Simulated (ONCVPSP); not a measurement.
## Zn: ONCV pseudisation with PBEsol, scalar-relativistic reference atom.

ONCVPSP 4.0.1 input, shortened (lines: element, Z, core and valence counts, functional; n l f; lmax; l rc ep ncon nbas qcut; lloc lpopt rc5 dvloc0; l nproj debl; icmod fcfact rcfact), PBEsol, scalar-relativistic:

```
  Zn 30.00    5    2  -116133      upf
    1    0    2.00
    2    0    2.00
    2    1    6.00
    3    0    2.00
    3    1    6.00
    3    2   10.00
    4    0    1.50
    2
    0    1.50    0.00    4    8    3.90
    1    1.35    0.03    4    9    4.90
    2    1.20    0.00    4    9   15.70
    4    1    1.15    6.00
    0    2    0.60
    1    2    3.10
    2    2    3.80
    2    0.50    0.80
```

All-electron outer shells of the reference configuration (PBEsol, scalar-relativistic, ld1.x):

```json
{"shell": "3p", "level (eV)": "-87.88", "outermost node (bohr)": "0.25", "outermost maximum (bohr)": "0.59"}
{"shell": "3d", "level (eV)": "-14.77", "outermost node (bohr)": "–", "outermost maximum (bohr)": "0.57"}
{"shell": "4s", "level (eV)": "-9.86", "outermost node (bohr)": "0.85", "outermost maximum (bohr)": "2.04"}
```

(1) Does the generator finish with these settings?

## Answers

(1) No. ONCVPSP 4.0.1 stopped with "optimize: ERROR ps0norm > uunorm, code will stop": the continuity conditions at rc already need more norm inside rc than the all-electron wave has, so norm conservation cannot be met. It happened in the s channel.

Cost: the ONCVPSP run behind this lasted 0.27 s of wall time on one thread (processor not recorded).
